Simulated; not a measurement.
Gd, 64 electrons, occupied as [Xe] 4f7 5d1 6s2 (the NIST ground configuration).

Calculated with a radial shooting solver on a logarithmic mesh with Libxc functionals: scalar-relativistic Kohn-Sham, LDA (Slater exchange, Perdew-Wang correlation), spin-polarised, spherical densities, finite nucleus; open shells are filled with parallel spins first (spin-orbit coupling, left out, can overturn this in heavy ions); Fermi nuclear charge, rms radius 5.1569 fm.

Energy parts (eV):
part                      energy
total                 -306483.28
kinetic                328968.06
electron-nucleus      -747810.91
Hartree                118926.83
exchange-correlation    -6567.26

Orbitals (lengths in bohr, moments of r in powers of bohr; <r^-3> diverges for s and p1/2):
\begin{tabular}{lrrrrrr}
orbital & occ. & eigenvalue (eV) & <r^2> & <1/r> & <r> & <r^-3> \\ \hline
1s down & 1 & -50046.79 & 0.0006559 & 71.58 & 0.02192 & - \\
1s up & 1 & -50046.79 & 0.0006559 & 71.58 & 0.02192 & - \\
2s up & 1 & -8263.949 & 0.01029 & 16.61 & 0.09335 & - \\
2s down & 1 & -8263.819 & 0.01029 & 16.61 & 0.09335 & - \\
2p up & 3 & -7358.195 & 0.008287 & 15.51 & 0.08239 & 11410 \\
2p down & 3 & -7358.100 & 0.008287 & 15.51 & 0.08239 & 11410 \\
3s up & 1 & -1831.864 & 0.06845 & 6.088 & 0.2448 & - \\
3s down & 1 & -1829.140 & 0.06834 & 6.094 & 0.2446 & - \\
3p up & 3 & -1551.150 & 0.06860 & 5.727 & 0.2433 & 2391 \\
3p down & 3 & -1548.447 & 0.06846 & 5.733 & 0.2431 & 2396 \\
3d up & 5 & -1179.143 & 0.05762 & 5.436 & 0.2214 & 322.7 \\
3d down & 5 & -1177.022 & 0.05745 & 5.442 & 0.2211 & 323.5 \\
4s up & 1 & -370.2294 & 0.3456 & 2.572 & 0.5533 & - \\
4s down & 1 & -364.2049 & 0.3457 & 2.571 & 0.5534 & - \\
4p up & 3 & -277.6147 & 0.3901 & 2.364 & 0.5856 & 536.9 \\
4p down & 3 & -271.6544 & 0.3905 & 2.363 & 0.5859 & 535.9 \\
4d up & 5 & -149.3785 & 0.4695 & 2.084 & 0.6362 & 60.60 \\
4d down & 5 & -143.5347 & 0.4717 & 2.080 & 0.6374 & 60.34 \\
5s up & 1 & -50.9706 & 1.977 & 1.003 & 1.325 & - \\
5s down & 1 & -47.7381 & 2.035 & 0.9867 & 1.344 & - \\
5p up & 3 & -28.2518 & 2.737 & 0.8456 & 1.552 & 75.30 \\
5p down & 3 & -25.6976 & 2.860 & 0.8255 & 1.585 & 70.76 \\
4f up & 7 & -10.5792 & 0.9521 & 1.534 & 0.8535 & 8.201 \\
4f down & 0 & -5.3909 & 1.110 & 1.488 & 0.9036 & 7.804 \\
6s up & 1 & -4.4782 & 17.14 & 0.3244 & 3.884 & - \\
6s down & 1 & -3.9247 & 18.90 & 0.3086 & 4.074 & - \\
5d up & 1 & -3.0991 & 9.115 & 0.4890 & 2.725 & 3.124 \\
5d down & 0 & -2.0057 & 11.78 & 0.4415 & 3.064 & 2.437 \\
\end{tabular}

The highest occupied level is 5d up at -3.099 eV. The configuration is held as typed, so some empty levels lie below it. The density falls to 0.001 e/bohr^3 at r = 5.21 bohr. The electron density at the nucleus is 6.556e+05 e/bohr^3 (large components only). Summed over all electrons, <r^2> = 81.55 bohr^2, which gives a Langevin (diamagnetic) susceptibility term of -64.6 x 10^-6 cm^3/mol.

The run behind this took 0.26 s (wall time) on one thread (processor not recorded).
